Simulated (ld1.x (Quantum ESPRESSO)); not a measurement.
# Building the TM potential for Bi (PBEsol, scalar-relativistic).

```json
{
  "Element": "bismuth (Bi)",
  "Generator": "ld1.x (Quantum ESPRESSO) 7.5",
  "Type": "norm-conserving Troullier–Martins (Kleinman–Bylander form)",
  "Functional": "PBEsol",
  "Relativity": "scalar-relativistic",
  "Frozen core": "[Kr] 4d10 4f14",
  "Valence charge": "23",
  "Reference configuration": "5s2 5p6 5d10 6s2 6p1 (charge +2)",
  "Partial waves": "5s (bound): rc 0.45 bohr; 5d (bound): rc 1.50 bohr; 5p (bound): rc 1.25 bohr",
  "Local potential": "the p channel",
  "Core correction": "Bessel-smoothed model core, default radius (core density twice the valence density)"
}
```

Occupied shells without a wave of their own: 6p, 6s. They enter only through the test configuration that unscreens the potential, and ld1.x also counts them in the model core charge.

All-electron outer shells of the reference configuration (PBEsol, scalar-relativistic, ld1.x):

```json
{"shell": "5s", "level (eV)": "-175.41", "outermost node (bohr)": "0.44", "outermost maximum (bohr)": "0.77"}
{"shell": "4f", "level (eV)": "-170.29", "outermost node (bohr)": "–", "outermost maximum (bohr)": "0.34"}
{"shell": "5p", "level (eV)": "-113.42", "outermost node (bohr)": "0.48", "outermost maximum (bohr)": "0.86"}
{"shell": "5d", "level (eV)": "-44.55", "outermost node (bohr)": "0.51", "outermost maximum (bohr)": "1.03"}
{"shell": "6s", "level (eV)": "-30.81", "outermost node (bohr)": "0.98", "outermost maximum (bohr)": "1.83"}
{"shell": "6p", "level (eV)": "-19.23", "outermost node (bohr)": "1.14", "outermost maximum (bohr)": "2.27"}
```

Problem. Is a potential produced?

Solution. No. ld1.x (Quantum ESPRESSO) 7.5 stopped with "run_pseudo: Errors in PS-KS equation": the pseudo-atom solver did not find the valence states with the expected number of nodes, which is the usual sign of a ghost state. Before that it printed "Warning: n=1, l=0 expected 0 nodes, found 1".

Timing: the run behind this lasted 1.2 s of wall time on one thread (processor not recorded).
